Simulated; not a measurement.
Removal energies from the protactinium ion Pa13+, [Xe] 4f14 5d10, by Delta-SCF beside the eigenvalue of the level emptied. Calculated with a radial shooting solver on a logarithmic mesh with Libxc functionals: non-relativistic Kohn-Sham, PBE, spin-polarised, spherical densities, point nucleus. Open shells are filled with parallel spins first.

| removed from | final configuration | Delta-SCF (eV) | -eigenvalue (eV) |
|---|---|---|---|
| 5d | [Xe] 4f14 5d9 | 298.44 | 286.10 |
| 5p | [Kr] 4d10 4f14 5s2 5p5 5d10 | 384.79 | 371.55 |
| 5s | [Kr] 4d10 4f14 5s1 5p6 5d10 | 433.78 | 420.16 |
| 4f | [Xe] 4f13 5d10 | 603.39 | 579.22 |

Time and hardware: 5 timed runs behind this took 0.16 s of wall time each, on one thread (processor not recorded).
